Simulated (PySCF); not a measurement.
Compound: SbH2(SiH3).
Structure used (PBE0-D3(BJ)/def2-SVP), in Å, numbered top down from 1:
```xyz
7
H5SbSi angstrom
Sb     0.653    1.097    1.140
H      2.017    1.051    0.098
H     -0.119    2.257    0.139
Si    -0.449   -0.830   -0.182
H     -0.431   -0.600   -1.657
H     -1.865   -0.979    0.273
H      0.285   -2.097    0.121
```

The closed-shell ground state was solved at several levels (PySCF, density fitting, gas phase). Atoms past krypton carry effective core potentials; spin–orbit coupling is left out.

```
                           level  basis functions  HOMO (eV)  LUMO (eV)  gap (eV)  dipole (D)
B3LYP/pcSseg-1 (def2-TZVP on Sb)               99      -7.10      -0.69      6.41        0.35
                 B3LYP/def2-SVPD               96      -7.06      -0.75      6.31        0.27
```

(1) What might PBE0/pcSseg-1 (def2-TZVP on Sb) (99 basis functions) give for the same quantities?

(2) Over all these levels, which gives the widest orbital gap and which the narrowest?

(3) How far do the dipole and the HOMO energy spread over the levels?

## Answers

(1) HOMO -7.29 eV, LUMO -0.48 eV, gap 6.81 eV, dipole 0.25 D.

(2) PBE0/pcSseg-1 (def2-TZVP on Sb) (global hybrid, 25 % exact exchange) has the widest, 6.81 eV, and B3LYP/def2-SVPD (global hybrid, 20 % exact exchange) the narrowest, 6.31 eV. Functional and basis both differ between the two, so the spread mixes both effects.

(3) The dipole runs from 0.25 to 0.35 D (mean 0.29 D) and the HOMO from -7.29 to -7.06 eV.

Wall-clock times with 7 atoms in the input: B3LYP/pcSseg-1 Sb:def2-TZVP NMR shielding, 3.9 s; PBE0/pcSseg-1 Sb:def2-TZVP NMR shielding, 6 s; TDDFT B3LYP/def2-SVPD, 10 s. They ran on one thread of Arm Neoverse V2. The times give a sense of scale, and aren't a controlled comparison. The hosts were shared with other jobs.
